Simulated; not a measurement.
All-electron atom: No+ in [Rn] 5f14 7s1. Method: scalar-relativistic Kohn-Sham, PBEsol, spin-polarised, spherical densities, finite nucleus; open shells are filled with parallel spins first (spin-orbit coupling, left out, can overturn this in heavy ions); Fermi nuclear charge, rms radius 5.9 fm (estimated from 0.836 A^(1/3) + 0.57 fm); computed with a radial shooting solver on a logarithmic mesh with Libxc functionals.

Normalised radial functions P(r) = r R(r), r in bohr:

r,6p up,7s down
0.002816,0.0161,0.0463
0.003879,0.0259,0.0482
0.005341,0.0409,0.0458
0.007297,0.0624,0.0368
0.01005,0.0926,0.0187
0.01384,0.1291,-0.0091
0.01891,0.1628,-0.0411
0.02604,0.1761,-0.0665
0.03585,0.1376,-0.0640
0.04898,0.0265,-0.0187
0.06746,-0.1388,0.0574
0.0929,-0.2401,0.0978
0.1269,-0.1283,0.0325
0.1748,0.1790,-0.1004
0.2407,0.3279,-0.1127
0.3288,0.0164,0.0663
0.4528,-0.4380,0.1883
0.6236,-0.3217,-0.0032
0.8588,0.3640,-0.2706
1.173,0.8819,-0.2197
1.616,0.8641,0.1500
2.225,0.5136,0.5193
3.04,0.1999,0.6277
4.186,0.0450,0.4648
5.765,0.0050,0.2073
7.875,0.0002,0.0553
10.85,0.0000,0.0072

6p up: eigenvalue -32.803 eV, 4 radial nodes at r = 0.0517, 0.147, 0.332, 0.735 bohr, <r> = 1.56 bohr, 90 % of the charge inside 2.28 bohr. 7s down (empty): eigenvalue -9.186 eV, 6 radial nodes at r = 0.0126, 0.0533, 0.137, 0.298, 0.622, 1.44 bohr, <r> = 3.36 bohr, 90 % of the charge inside 4.88 bohr.

Run time: the calculation behind this took 0.39 s of wall time on one thread (processor not recorded).
